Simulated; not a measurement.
Input (RI-MP2/cc-pVQZ):
A basis named .json is the Basis Set Exchange file of that set.

Input:
```yaml
crystal:
  periodic: [false, false, false]
  atoms:
    - {symbol: C, position_ang: [2.01116647, -0.14116608, 0.71674298]}
    - {symbol: C, position_ang: [1.15883453, -0.33527093, -0.33786334]}
    - {symbol: C, position_ang: [0.13229414, 0.46972550, -0.86666829]}
    - {symbol: C, position_ang: [-1.15292901, 0.53841472, -0.52702235]}
    - {symbol: C, position_ang: [-1.85067398, -0.27528177, 0.55290036]}
    - {symbol: H, position_ang: [2.85268462, -0.80350910, 0.88741236]}
    - {symbol: H, position_ang: [1.92767184, 0.72969003, 1.35854973]}
    - {symbol: H, position_ang: [1.37008135, -1.22551488, -0.94347189]}
    - {symbol: H, position_ang: [-1.83038786, 1.22947215, -1.04684084]}
    - {symbol: H, position_ang: [-2.36518297, 0.36225888, 1.28750256]}
    - {symbol: H, position_ang: [-2.62119744, -0.94214988, 0.13588835]}
    - {symbol: H, position_ang: [-1.12582231, -0.88877581, 1.09242370]}
basis:
  gaussian:
    orbitals: cc-pVQZ
    fitting: {mean_field: def2-universal-jkfit, correlation: cc-pVQZ-RIFIT.json}
total_charge: -1
magnetization: {spin_polarized: false}
correlation: {method: mp2, electrons: outside_noble_gas}
```

Output:

```
Functional definition: HF
integrals: 0.83 GiB planned
501 factors; integrals over basis functions are off by at most 4.0e0 eV
mean field: 1.87 GiB planned
mean field evaluation 1: about -5258.8881 eV, gradient 2.9e1 eV
mean field evaluation 2: about -5261.5368 eV, gradient 1.0e1 eV
mean field evaluation 4: about -5261.9258 eV, gradient 9.0e-1 eV
mean field evaluation 8: about -5261.9309 eV, gradient 2.8e-6 eV
mean field -5261.93090099 eV, -193.3723939464 hartree, gradient 2.8e-6 eV, S^2 0.000000; 0 other end points of the search recorded, 0 dependent functions left out
5 core orbitals not correlated
1045 factors; their error is unknown
reference -5261.93090099 eV, -193.3723939464 hartree; 14, 14 occupied and 466, 466 virtual orbitals, 1045 factors
second order -24.31784646 eV of doubles, -0.00000000 eV of singles
Total energy: -5286.24874744 eV, -194.2660583205 hartree
```
